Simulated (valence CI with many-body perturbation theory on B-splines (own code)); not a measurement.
**E1 transitions of Pa84+**

Computed by configuration interaction combined with many-body perturbation theory (CI+MBPT): five valence electrons over a frozen Dirac-Fock core [He], radial functions for each j: 9 s, 9 p, 8 d, 6 f, 3 g, 1 h, with the one-electron correlation potential Σ1, the two-electron term Σ2, the three-electron term Σ3, Breit, model QED; selected CI, second order for the rest (own B-spline code, finite nucleus).

The last digits are not significant, and no measured levels were compared; by estimate large intervals hold to a few tenths of a per cent, small ones and those within an open d or f shell to about a per cent. Among the levels kept, up to 1300 cm⁻¹ of a level comes from second order outside the variational space, and about a tenth of that is noise between levels of different J, which matters for small intervals.

Lines 201 to 250 of 264 in falling wavelength, among levels below 154190 × 10³ cm⁻¹, chosen from the strongest by gf and those to the six lowest levels. Wavelengths and rates use the calculated energies. Electric multipoles are in the length gauge, E1 and E2 with the static RPA response of the core. Weak lines are less certain than strong ones. Lines between different terms over intervals too small for the method are left out, as are lines whose strength nearly cancels. The highest levels of a list are the least certain.

Levels are named by their leading jj configuration (3d3/2^4 stands for four electrons in 3d with j = 3/2), which in mixed levels can hold well under half, so a name can repeat and another be missing. Letters in brackets count levels of one name in rising energy.

| λ vac (Å) | Upper | Lower | A (s⁻¹) | S (a.u.) |
| --- | --- | --- | --- | --- |
| 0.8423 | (2s 2p1/2^2 2p3/2 3d5/2) J=5/2 | (2s 2p1/2^2 2p3/2^2) J=3/2 | 4.29e+14 | 7.59e-04 |
| 0.8422 | (2s^2 2p1/2^2 4p1/2) J=1/2 | (2s 2p1/2^2 2p3/2^2) J=1/2 | 4.81e+12 | 2.84e-06 |
| 0.8413 | (2s 2p1/2^2 2p3/2 3d5/2) J=3/2 | (2s 2p1/2^2 2p3/2^2) J=3/2 | 1.35e+15 | 1.58e-03 |
| 0.8412 | (2s 2p1/2^2 2p3/2 3d5/2) J=3/2 | (2s 2p1/2^2 2p3/2^2) J=1/2 | 1.22e+15 | 1.44e-03 |
| 0.8370 | (2s^2 2p1/2 2p3/2 3d5/2) J=3/2 [a] | (2s^2 2p1/2 2p3/2^2) J=1/2 | 8.88e+13 | 1.03e-04 |
| 0.8348 | (2s^2 2p1/2 2p3/2 3d5/2) J=3/2 [b] | (2s^2 2p1/2 2p3/2^2) J=1/2 | 2.50e+15 | 2.87e-03 |
| 0.8344 | (2s^2 2p1/2 2p3/2 3d5/2) J=1/2 | (2s^2 2p1/2 2p3/2^2) J=1/2 | 3.54e+15 | 2.03e-03 |
| 0.8342 | (2s 2p1/2^2 2p3/2 3p3/2) J=3/2 [a] | (2s^2 2p1/2 2p3/2^2) J=1/2 | 9.24e+14 | 1.06e-03 |
| 0.8341 | (2s 2p1/2^2 2p3/2 3d5/2) J=5/2 | (2s 2p1/2^2 2p3/2^2) J=5/2 | 2.63e+15 | 4.51e-03 |
| 0.8340 | (2s^2 2p1/2 2p3/2 3d5/2) J=7/2 [a] | (2s^2 2p1/2 2p3/2^2) J=5/2 | 4.02e+13 | 9.22e-05 |
| 0.8338 | (2s 2p1/2^2 2p3/2 3d5/2) J=7/2 | (2s 2p1/2^2 2p3/2^2) J=5/2 | 4.72e+15 | 1.08e-02 |
| 0.8335 | (2s^2 2p1/2^2 3d5/2) J=5/2 | (2s^2 2p1/2^2 2p3/2) J=3/2 | 3.48e+15 | 5.97e-03 |
| 0.8330 | (2s 2p1/2^2 2p3/2 3d5/2) J=3/2 | (2s 2p1/2^2 2p3/2^2) J=5/2 | 4.61e+14 | 5.26e-04 |
| 0.8327 | (2s^2 2p1/2 2p3/2 3d5/2) J=3/2 [a] | (2s^2 2p1/2 2p3/2^2) J=5/2 | 1.73e+14 | 1.97e-04 |
| 0.8327 | (2s 2p1/2^2 2p3/2 3p3/2) J=1/2 [a] | (2s^2 2p1/2 2p3/2^2) J=1/2 | 4.59e+12 | 2.62e-06 |
| 0.8325 | (2s^2 2p1/2 2p3/2 3d5/2) J=5/2 [a] | (2s^2 2p1/2 2p3/2^2) J=5/2 | 1.20e+15 | 2.05e-03 |
| 0.8316 | (2s^2 2p1/2 2p3/2 3d5/2) J=5/2 [b] | (2s^2 2p1/2 2p3/2^2) J=5/2 | 1.51e+15 | 2.57e-03 |
| 0.8315 | (2s^2 2p1/2 2p3/2 3d5/2) J=3/2 [a] | (2s^2 2p1/2 2p3/2^2) J=3/2 | 2.25e+15 | 2.56e-03 |
| 0.8313 | (2s^2 2p1/2 2p3/2 3d5/2) J=5/2 [a] | (2s^2 2p1/2 2p3/2^2) J=3/2 | 1.96e+15 | 3.34e-03 |
| 0.8312 | (2s^2 2p1/2 2p3/2 3d5/2) J=7/2 [b] | (2s^2 2p1/2 2p3/2^2) J=5/2 | 4.16e+15 | 9.42e-03 |
| 0.8306 | (2s 2p1/2^2 2p3/2 3p3/2) J=7/2 | (2s^2 2p1/2 2p3/2^2) J=5/2 | 1.49e+15 | 3.37e-03 |
| 0.8305 | (2s^2 2p1/2 2p3/2 3d5/2) J=3/2 [b] | (2s^2 2p1/2 2p3/2^2) J=5/2 | 2.41e+14 | 2.73e-04 |
| 0.8305 | (2s^2 2p1/2 2p3/2 3d5/2) J=5/2 [b] | (2s^2 2p1/2 2p3/2^2) J=3/2 | 3.41e+15 | 5.78e-03 |
| 0.8299 | (2s 2p1/2^2 2p3/2 3p3/2) J=3/2 [a] | (2s^2 2p1/2 2p3/2^2) J=5/2 | 1.48e+14 | 1.67e-04 |
| 0.8293 | (2s^2 2p1/2 2p3/2 3d5/2) J=3/2 [b] | (2s^2 2p1/2 2p3/2^2) J=3/2 | 7.28e+12 | 8.20e-06 |
| 0.8289 | (2s^2 2p1/2 2p3/2 3d5/2) J=1/2 | (2s^2 2p1/2 2p3/2^2) J=3/2 | 3.26e+14 | 1.83e-04 |
| 0.8288 | (2s 2p1/2^2 2p3/2 3p3/2) J=3/2 [a] | (2s^2 2p1/2 2p3/2^2) J=3/2 | 6.29e+13 | 7.07e-05 |
| 0.8287 | (2s 2p1/2^2 2p3/2 3p3/2) J=5/2 [a] | (2s^2 2p1/2 2p3/2^2) J=5/2 | 4.77e+13 | 8.05e-05 |
| 0.8276 | (2s 2p1/2^2 2p3/2 3p3/2) J=5/2 [a] | (2s^2 2p1/2 2p3/2^2) J=3/2 | 1.69e+14 | 2.84e-04 |
| 0.8273 | (2s 2p1/2^2 2p3/2 3p3/2) J=1/2 [a] | (2s^2 2p1/2 2p3/2^2) J=3/2 | 8.33e+11 | 4.65e-07 |
| 0.8267 | (2s 2p1/2^2 2p3/2 3p3/2) J=3/2 [b] | (2s^2 2p1/2 2p3/2^2) J=1/2 | 3.89e+12 | 4.34e-06 |
| 0.8264 | (2s 2p1/2^2 2p3/2 3p3/2) J=1/2 [b] | (2s^2 2p1/2 2p3/2^2) J=1/2 | 4.07e+13 | 2.27e-05 |
| 0.8239 | (2s 2p1/2^2 2p3/2 3p3/2) J=5/2 [b] | (2s^2 2p1/2 2p3/2^2) J=5/2 | 7.12e+12 | 1.18e-05 |
| 0.8227 | (2s 2p1/2^2 2p3/2 3p3/2) J=5/2 [b] | (2s^2 2p1/2 2p3/2^2) J=3/2 | 2.55e+13 | 4.20e-05 |
| 0.8225 | (2s 2p1/2^2 2p3/2 3p3/2) J=3/2 [b] | (2s^2 2p1/2 2p3/2^2) J=5/2 | 2.72e+12 | 2.99e-06 |
| 0.8214 | (2s 2p1/2^2 2p3/2 3p3/2) J=3/2 [b] | (2s^2 2p1/2 2p3/2^2) J=3/2 | 9.10e+12 | 9.96e-06 |
| 0.8211 | (2s 2p1/2^2 2p3/2 3p3/2) J=1/2 [b] | (2s^2 2p1/2 2p3/2^2) J=3/2 | 4.59e+12 | 2.51e-06 |
| 0.8105 | (2s^2 2p1/2^2 4s) J=1/2 | (2s^2 2p1/2 2p3/2^2) J=3/2 | 8.26e+10 | 4.34e-08 |
| 0.7300 | (2s^2 2p1/2 2p3/2 3s) J=3/2 [a] | (2s^2 2p1/2^2 2p3/2) J=3/2 | 6.07e+13 | 4.66e-05 |
| 0.7294 | (2s^2 2p1/2 2p3/2 3s) J=1/2 | (2s^2 2p1/2^2 2p3/2) J=3/2 | 1.17e+14 | 4.48e-05 |
| 0.7292 | (2s^2 2p1/2 2p3/2 3s) J=5/2 | (2s^2 2p1/2^2 2p3/2) J=3/2 | 1.18e+14 | 1.36e-04 |
| 0.7288 | (2s^2 2p1/2 2p3/2 3s) J=3/2 [b] | (2s^2 2p1/2^2 2p3/2) J=3/2 | 6.99e+13 | 5.34e-05 |
| 0.7052 | (2s 2p1/2^2 2p3/2 3p1/2) J=5/2 | (2s^2 2p1/2^2 2p3/2) J=3/2 | 1.28e+15 | 1.33e-03 |
| 0.7051 | (2s 2p1/2^2 2p3/2 3p1/2) J=3/2 [a] | (2s^2 2p1/2^2 2p3/2) J=3/2 | 4.97e+14 | 3.44e-04 |
| 0.7005 | (2s 2p1/2^2 2p3/2 3p1/2) J=1/2 | (2s^2 2p1/2^2 2p3/2) J=3/2 | 1.29e+15 | 4.37e-04 |
| 0.7004 | (2s 2p1/2^2 2p3/2 3p1/2) J=3/2 [b] | (2s^2 2p1/2^2 2p3/2) J=3/2 | 8.08e+14 | 5.48e-04 |
| 0.6749 | (2s^2 2p1/2 2p3/2 3d3/2) J=5/2 [a] | (2s^2 2p1/2^2 2p3/2) J=3/2 | 1.05e+14 | 9.59e-05 |
| 0.6749 | (2s^2 2p1/2 2p3/2 3d3/2) J=3/2 [a] | (2s^2 2p1/2^2 2p3/2) J=3/2 | 6.81e+14 | 4.13e-04 |
| 0.6745 | (2s^2 2p1/2 2p3/2 3d3/2) J=1/2 [a] | (2s^2 2p1/2^2 2p3/2) J=3/2 | 1.78e+14 | 5.39e-05 |
| 0.6736 | (2s^2 2p1/2 2p3/2 3d3/2) J=5/2 [b] | (2s^2 2p1/2^2 2p3/2) J=3/2 | 4.59e+15 | 4.16e-03 |

Run time: the calculation behind this took 2.8 min on one thread of Arm Neoverse V1. The host was shared with other jobs, which can slow a run.
